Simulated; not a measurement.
PBE against PBE0 for [H7Si3]+, multiplicity 1. Each level is taken at its own relaxed geometries (where no basis is named, def2-TZVP; correlated levels with the program's default frozen cores; DFT functionals carry a dispersion term only where D3 is named).

The structure compared is the lowest at PBE0 among those that both levels reach and that pass the checks made (modes over 15 cm⁻¹, clear bonding, no singlet with degenerate open orbitals and, where defined, T1 under 0.022 for singlets or 0.03 for open shells and <S²> within 0.1 of the pure value). Its geometry at PBE:

```xyz
10

Si     2.1100     0.4991     0.1283
Si    -0.0027    -0.1875    -0.6688
Si    -2.1081    -0.3570     0.3839
H      2.7488    -0.8523     0.2441
H      1.9284     1.1761     1.4384
H      2.7180     1.3270    -0.9500
H     -0.0082    -0.5892    -2.1132
H     -2.7419     0.8682    -0.2036
H     -1.9146    -0.2687     1.8544
H     -2.7298    -1.6155    -0.1136
```
Charge +1, spin multiplicity 1.

At PBE another end (bonds 8 H–Si, 2 Si–Si; C1) lies 2.4 kcal/mol lower; it is left out because the other level gives no like end that passes the checks.

| quantity | PBE | PBE0 | MP2 | PBE − PBE0 |
|---|---|---|---|---|
| mean Si–H bond (Å) | 1.493 | 1.482 | 1.473 | +0.011 |
| mean Si–Si bond (Å) | 2.360 | 2.359 | 2.378 | +0.001 |
| highest mode (cm⁻¹) | 2232 | 2294 | 2358 | -63 |
| harmonic zero-point energy (kcal/mol) | 34.40 | 35.66 | 36.96 | -1.25 |

From some starts the two end differently, for example:
- flat 2D drawing taken as the geometry: PBE gives formed Si–H (bonds: 8 H–Si, 2 Si–Si) (C1 minimum); PBE0 keeps the bonds as drawn, with no extra Si–H (C1 minimum, 0.0 kcal/mol above the structure compared).

The ab initio and DFT runs are restricted. MP2 started from a stationary point reached with PBE/def2-TZVP. Only some starts were tried; other isomers or loose complexes may lie lower. Modes are matched by rank, not by symmetry. 

PBE0 is itself an approximate functional, so these are differences between two approximations. Differences are taken before rounding.
Bonds are judged by distance (1.2 times the sum of covalent radii, 1.32 for bridging hydrogen, 1.5 where pieces are held stiffly; atoms across a flat four-ring of two O, N, S or halogen bridges, and doubly bridged s-block atoms, are not joined).
